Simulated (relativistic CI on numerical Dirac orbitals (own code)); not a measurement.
**Electric-dipole lines of Ds XXXVII**

Method of calculation: Dirac-Coulomb-Breit CI, separate exchange-only KLI orbitals for each configuration, a model potential for QED, unscaled Slater integrals (own radial code, finite nucleus).

CI space (outside the closed core [Kr] 4d10 4f14): 5s²5p⁶5d⁶, 5s²5p⁶5d⁵5f, 5s²5p⁵5d⁷, 5s²5p⁶5d⁵5g, 5s²5p⁶5d⁵6s, 5s²5p⁵5d⁶5f, 5s5p⁶5d⁷, 5s²5p⁶5d⁴5f6s, 5s²5p⁶5d⁵6p, 5s²5p⁵5d⁶5g, 5s5p⁶5d⁶5f, 5s²5p⁶5d⁴6s6p, 5s²5p⁶5d⁵7s, 5s5p⁶5d⁶6s, 5p⁶5d⁷6p, 5s²5p⁶5d⁴6s², 5s²5p⁶5d³5f6s², 5s²5p⁶5d³5g6s², 5s²5p⁵5d⁴5f6s², 5p⁶5d⁸, 5p⁵5d⁹, 5p⁵5d⁸5f. Double excitations out of closed p, d and f shells are left out; levels of such configurations are missing from the list, as are those of other unlisted configurations, and high levels can miss mixing partners. These lack a partner that the ground configuration has and come out too high: 5s²5p⁵5d⁶5g.

```tsv
λ vac (Å)	Lower	Upper	A (s⁻¹)	log gf	S velocity/length
46.438	5s²5p⁶5d⁶ ⁵D4 [5]	5s²5p⁶5d⁵5f ³G°5 [398]	1.49e+12	0.72	0.81
46.467	5s²5p⁶5d⁶ ⁵D4 [5]	5s²5p⁶5d⁵5f ³F°4 [397]	1.25e+12	0.56	0.78
46.634	5s²5p⁶5d⁶ ⁵D3 [4]	5s²5p⁶5d⁵5f ³F°3 [391]	1.16e+12	0.42	0.76
46.691	5s²5p⁶5d⁶ ⁵D3 [4]	5s²5p⁶5d⁵5f ³P°2 [389]	5.32e+12	0.94	0.78
46.728	5s²5p⁶5d⁶ ³F4 [1]	5s²5p⁶5d⁵5f ³F°4 [208]	8.10e+12	1.38	0.78
46.738	5s²5p⁶5d⁶ ³P2 [2]	5s²5p⁶5d⁵5f ³G°3 [219]	2.93e+12	0.83	0.78
46.774	5s²5p⁶5d⁶ ³P2 [2]	5s²5p⁶5d⁵5f ³F°3 [218]	4.40e+12	1.00	0.78
46.786	5s²5p⁶5d⁶ ³P2 [2]	5s²5p⁶5d⁵5f ³P°1 [217]	6.69e+12	0.82	0.76
46.787	5s²5p⁶5d⁶ ⁵D3 [4]	5s²5p⁶5d⁵5f ³G°4 [388]	1.89e+12	0.75	0.80
46.791	5s²5p⁶5d⁶ ³F4 [1]	5s²5p⁶5d⁵5f ³G°5 [204]	7.58e+12	1.44	0.80
46.827	5s²5p⁶5d⁶ ⁵D1 [6]	5s²5p⁶5d⁵5f ³D°2 [395]	5.31e+12	0.94	0.78
46.832	5s²5p⁶5d⁶ ⁵D3 [4]	5s²5p⁶5d⁵5f ³G°3 [386]	9.80e+11	0.35	0.79
46.837	5s²5p⁶5d⁶ ⁵D4 [5]	5s²5p⁶5d⁵5f ³G°4 [388]	3.54e+12	1.02	0.78
46.876	5s²5p⁶5d⁶ ³P2 [2]	5s²5p⁶5d⁵5f ³D°2 [215]	6.87e+12	1.05	0.77
46.883	5s²5p⁶5d⁶ ⁵D4 [5]	5s²5p⁶5d⁵5f ³G°3 [386]	1.43e+12	0.52	0.77
46.897	5s²5p⁶5d⁶ ³F4 [1]	5s²5p⁶5d⁵5f ³D°3 [199]	3.20e+12	0.87	0.75
46.911	5s²5p⁶5d⁶ ⁵D3 [4]	5s²5p⁶5d⁵5f ⁵D°3 [383]	1.11e+12	0.41	0.79
46.921	5s²5p⁶5d⁶ ³G5 [7]	5s²5p⁶5d⁵5f ³G°5 [398]	3.34e+12	1.08	0.77
46.934	5s²5p⁶5d⁶ ³P0 [3]	5s²5p⁶5d⁵5f ³D°1 [253]	7.36e+12	0.86	0.76
46.942	5s²5p⁶5d⁶ ³F4 [1]	5s²5p⁵5d⁷ ³D°3 [198]	3.29e+12	0.88	0.76
46.950	5s²5p⁶5d⁶ ³G5 [7]	5s²5p⁶5d⁵5f ³F°4 [397]	1.52e+12	0.66	0.78
46.962	5s²5p⁶5d⁶ ⁵D4 [5]	5s²5p⁶5d⁵5f ⁵D°3 [383]	2.69e+12	0.79	0.79
47.194	5s²5p⁶5d⁶ ³G5 [7]	5s²5p⁶5d⁵5f ³H°5 [390]	9.13e+11	0.53	0.78
47.226	5s²5p⁶5d⁶ ⁵D4 [5]	5s²5p⁶5d⁵5f ³G°5 [378]	4.20e+12	1.19	0.80
47.310	5s²5p⁶5d⁶ ⁵D1 [6]	5s²5p⁶5d⁵5f ³P°0 [381]	6.64e+12	0.35	0.77
47.335	5s²5p⁶5d⁶ ³F2 [9]	5s²5p⁶5d⁵5f ³F°2 [399]	1.84e+12	0.49	0.76
47.361	5s²5p⁶5d⁶ ⁵D3 [4]	5s²5p⁶5d⁵5f ¹G°4 [376]	1.02e+12	0.49	0.78
47.426	5s²5p⁶5d⁶ ³D3 [10]	5s²5p⁶5d⁵5f ³F°2 [399]	1.92e+12	0.51	0.75
47.484	5s²5p⁶5d⁶ ³G5 [7]	5s²5p⁶5d⁵5f ³H°6 [382]	1.81e+12	0.90	0.80
47.485	5s²5p⁶5d⁶ ⁵D3 [4]	5s²5p⁶5d⁵5f ³F°3 [373]	1.21e+12	0.46	0.77
47.510	5s²5p⁶5d⁶ ³H6 [8]	5s²5p⁶5d⁵5f ³H°6 [382]	4.59e+12	1.30	0.74
47.537	5s²5p⁶5d⁶ ⁵D4 [5]	5s²5p⁶5d⁵5f ³F°3 [373]	1.48e+12	0.55	0.75
47.585	5s²5p⁶5d⁶ ⁵D3 [4]	5s²5p⁶5d⁵5f ³F°4 [370]	9.80e+11	0.48	0.79
47.619	5s²5p⁶5d⁶ ³F2 [9]	5s²5p⁶5d⁵5f ³F°3 [391]	1.71e+12	0.61	0.78
47.635	5s²5p⁶5d⁶ ⁵D3 [4]	5s²5p⁶5d⁵5f ¹F°3 [369]	1.29e+12	0.49	0.77
47.711	5s²5p⁶5d⁶ ³D3 [10]	5s²5p⁶5d⁵5f ³F°3 [391]	1.25e+12	0.47	0.76
47.751	5s²5p⁶5d⁶ ³H6 [8]	5s²5p⁶5d⁵5f ³G°5 [378]	1.63e+12	0.79	0.74
47.915	5s²5p⁶5d⁶ ³G5 [7]	5s²5p⁶5d⁵5f ¹G°4 [376]	9.28e+11	0.46	0.74
48.145	5s²5p⁶5d⁶ ³G5 [7]	5s²5p⁶5d⁵5f ³F°4 [370]	1.05e+12	0.51	0.75
51.348	5s²5p⁶5d⁶ ³G5 [7]	5s²5p⁶5d⁵5f ³G°5 [270]	5.48e+11	0.38	0.73
51.378	5s²5p⁶5d⁶ ³H6 [8]	5s²5p⁶5d⁵5f ³G°5 [270]	1.01e+12	0.64	0.73
54.620	5s²5p⁶5d⁶ ¹I6 [21]	5s²5p⁶5d⁵5f ³H°5 [390]	1.05e+12	0.71	0.77
57.256	5s²5p⁶5d⁶ ³H6 [8]	5s²5p⁶5d⁵5f ³K°7 [160]	4.16e+11	0.49	0.81
57.507	5s²5p⁶5d⁶ ³F4 [1]	5s²5p⁶5d⁵5f ³G°5 [55]	3.75e+11	0.31	0.78
58.566	5s²5p⁶5d⁶ ³F4 [1]	5s²5p⁶5d⁵5f ³F°4 [53]	3.04e+11	0.15	0.83
```

Terms are leading LS components. Brackets give the number of a level in order of energy, since labels repeat. The list gives strong lines, with weight on those to low levels, among the lowest 400 of 10701 levels, so that lines to higher ones, which can be the strongest, are missing. Levels whose partners in the same complex of configurations lie outside the list can be far off, and so can their lines. Rates are taken at the computed energies, electric ones in the length gauge. A velocity-to-length ratio far from 1 marks an uncertain rate.

At this charge energies of transitions that change n are usually good to better than 1 %, and those within a shell (Δn = 0) to a few per cent. Terms inside the open d or f shell come out 10 to 20 % too wide with unscaled integrals.

LS names give the leading component of a level, which can be under half, so a name can repeat, a term be missing and a line seem to break the LS rules.

Run time: the run behind this needed 16 s of wall time on one thread of Arm Neoverse V2. The host was shared with other jobs, which can slow a run.
